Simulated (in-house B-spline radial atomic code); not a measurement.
Successive ionisation energies of curium; each step leads to the configuration of the next row (after the last: [He] 2s2 2p4). NIST's values go from ground level to ground level; the uncertainty of those that are theory runs from under 0.1 % in few-electron ions to several per cent in heavy many-electron ones. Computed with a radial B-spline atomic code at the basis-set limit: non-relativistic Hartree-Fock, average of the configuration, point nuclei.

This level leaves out relativity, spin-orbit splitting included, which matters for heavy ions.

```tsv
ion	configuration	ionisation energy (eV)	tabulated value (eV)	tabulated kind	computed minus tabulated (eV)	highest orbital	largest mean radius (bohr)
Cm80+	[Ne] 3s2 3p4	10778.6	11100	tabulated theory	-321	3p	0.15192
Cm81+	[Ne] 3s2 3p3	10941.9	11270	tabulated theory	-328	3p	0.15151
Cm82+	[Ne] 3s2 3p2	?	?	tabulated theory	?	?	?
Cm83+	[Ne] 3s2 3p1	11271.1	12950	tabulated theory	-1679	3p	0.15069
Cm84+	[Ne] 3s2	11583.6	13350	tabulated theory	-1766	3s	0.15028
Cm85+	[Ne] 3s1	11746.0	13550	tabulated theory	-1804	3s	0.14983
Cm86+	[He] 2s2 2p6	?	?	tabulated theory	?	?	?
Cm87+	[He] 2s2 2p5	27622.6	28180	tabulated theory	-557	2p	0.064511
```

**Question.** Fill in the row of Cm82+.

**Answer.** ionisation energy (eV): 11106.1; tabulated value (eV): 12740; computed minus tabulated (eV): -1634; highest orbital: 3p; largest mean radius (bohr): 0.1511.

**Question.** Fill in the row of Cm86+.

**Answer.** ionisation energy (eV): 27190.8; tabulated value (eV): 27740; computed minus tabulated (eV): -549; highest orbital: 2p; largest mean radius (bohr): 0.064716.

**Question.** Where is the largest jump?

**Answer.** From Cm85+ to Cm86+, by a factor of 2.31 (11746 to 27191 eV); the highest orbital goes from 3s to 2p.

Timing: 9 timed runs behind this needed 0.02 to 0.04 s of wall time each (median 0.04 s), on one thread (processor not recorded).
